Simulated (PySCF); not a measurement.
Atom-mapped SMILES (the numbers label the heavy atoms): `[CH2:1]=[CH:2][O:3][CH2:4][CH2:5][CH2:6][CH3:7]`. Each H is labelled by its parent atom. Ha(C1) is cis to O3; Hb(C1) is trans to O3.

GIAO shifts from PySCF 2.14.0 with density-fitted response routines on PBE0-D3(BJ)/def2-TZVP geometries (one conformer, non-relativistic, equivalent nuclei averaged), against TMS at the same level and in the same medium; PCM means IEF-PCM chloroform.

Measured (solution, not stated per compound (mostly CDCl3 or CCl4); Pretsch, Buehlmann, Badertscher, Structure Determination of Organic Compounds, 4th ed. (2009)): H(C4) 3.68, H(C5) 1.61, H(C6) 1.39, H(C7) 0.94 ppm.

**Question.** Which unscaled values do B97-2/pcSseg-2, gas; WP04/pcSseg-2, PCM; wB97X-D/pcSseg-2, PCM give, and how close are they?

**Answer.** 
```json
{"atoms": "H(C4)", "measured": "3.68", "B97-2/pcSseg-2, gas": "3.52", "WP04/pcSseg-2, PCM": "3.55", "wB97X-D/pcSseg-2, PCM": "3.58"}
{"atoms": "H(C5)", "measured": "1.61", "B97-2/pcSseg-2, gas": "1.69", "WP04/pcSseg-2, PCM": "1.65", "wB97X-D/pcSseg-2, PCM": "1.67"}
{"atoms": "H(C6)", "measured": "1.39", "B97-2/pcSseg-2, gas": "1.30", "WP04/pcSseg-2, PCM": "1.29", "wB97X-D/pcSseg-2, PCM": "1.31"}
{"atoms": "H(C7)", "measured": "0.94", "B97-2/pcSseg-2, gas": "1.06", "WP04/pcSseg-2, PCM": "1.01", "wB97X-D/pcSseg-2, PCM": "1.04"}
```

Mean absolute error for $^{1}$H: B97-2/pcSseg-2, gas 0.11, WP04/pcSseg-2, PCM 0.09, wB97X-D/pcSseg-2, PCM 0.08 ppm.

Wall time of the runs with 19 atoms in the input: B97-2/pcSseg-2 NMR shielding, 2.9 min; WP04/pcSseg-2 NMR shielding, 3 min; wB97X-D/pcSseg-2 NMR shielding, 3.9 min. They ran on 2 threads of Intel Xeon at 2.5 GHz. The times give a sense of scale, and aren't a controlled comparison. The hosts were shared with other jobs, which can slow a run.
